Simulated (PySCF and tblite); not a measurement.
The numbers below are computed, except where a source is named.
**Conformers and averaged properties: C₆H₆O₃, numbered as in [CH3:1][O:2][C:3](=[O:4])[c:5]1[cH:6][cH:7][cH:8][o:9]1**

The ensemble was built from 90 distance-geometry starts (ETKDG and KDG, MMFF94s, GFN2-xTB) and rests on GFN2-xTB geometries. Free energies are CAM-B3LYP-D3(BJ)/pcSseg-1 (IEF-PCM, chloroform) single points with GFN2-xTB rigid-rotor and vibrational terms (modes under about 100 cm⁻¹ blended into free rotors). Symmetry numbers and mirror images are counted. Conformers within 3 kcal/mol (GFN2-xTB free energy) were kept, 10 at most. GIAO shieldings: CAM-B3LYP/pcSseg-1 (IEF-PCM, chloroform). Couplings: B3LYP/6-31G* with pcJ-1 on H (gas phase; spin-dipole term only for pairs with B, N, F, Si or P). Couplings are for ¹H. H–H couplings come out 0.1 to 0.9 Hz lower than with pcJ-1 on all atoms. Shifts are against TMS (¹H), TMS (¹³C) at the same level. Programs: PySCF with density fitting and tblite.

Torsions listed: C1–O2–C3–O4, O2–C3–C5–O9.

| conformer | shape | symmetry | E(GFN2) kcal/mol | E(DFT) kcal/mol | G(298.15 K) kcal/mol | weight % | dipole D |
| --- | --- | --- | --- | --- | --- | --- | --- |
| 1 | 0°, 0° | Cs | 0.00 | 0.00 | 0.00 | 54.6 | 2.25 |
| 2 | 0°, 180° | Cs | 0.77 | 0.10 | 0.11 | 45.4 | 3.37 |

Weights (%) against temperature:

| T (K) | 1 | 2 | S(mix) cal/mol/K |
| --- | --- | --- | --- |
| 180 | 57.3 | 42.7 | 1.36 |
| 230 | 55.8 | 44.2 | 1.36 |
| 298.15 | 54.6 | 45.4 | 1.37 |
| 330 | 54.1 | 45.9 | 1.37 |
| 400 | 53.4 | 46.6 | 1.37 |

Averaged shifts at 298.15 K. ¹H: 7.85 (H8, 1H), 7.78 (H6, 1H), 6.97 (H7, 1H), 4.19 (H1, 3H) ppm. ¹³C: 171.8 (C3), 158.2 (C8), 155.3 (C5), 133.3 (C6), 122.4 (C7), 55.2 (C1) ppm.

Averaged couplings (Hz): ²J(H1,H1) -11.6, ³J(H6,H7) 4.1, ³J(H7,H8) 1.8.

Coordinates of conformer 1 (Å):

```xyz
15

C     2.989    0.379    0.265
O     1.583    0.566    0.304
C     0.848   -0.446   -0.177
O     1.315   -1.466   -0.623
C    -0.587   -0.170   -0.098
C    -1.645   -0.958   -0.486
C    -2.808   -0.221   -0.190
C    -2.373    0.955    0.354
O    -1.042    0.994    0.413
H     3.273   -0.496    0.853
H     3.426    1.282    0.683
H     3.323    0.232   -0.765
H    -1.575   -1.932   -0.924
H    -3.822   -0.518   -0.355
H    -2.909    1.808    0.723
```

The minima are those of GFN2-xTB; planar forms about aryl–S or allylic bonds may be saddles in DFT. Shifts are unscaled: against experiment ¹³C can be off by 15 ppm or more and ¹H by 0.8 ppm.

Search and properties took 3.6 min on 1 thread of Arm Neoverse N1, shared host (rough), launched as `OMP_NUM_THREADS=1 python ens_run.py task.json out`.


Conformer gaps in pcSseg-1 on xTB geometries can be 2 kcal/mol off for S=O, P=O and other polar bonds.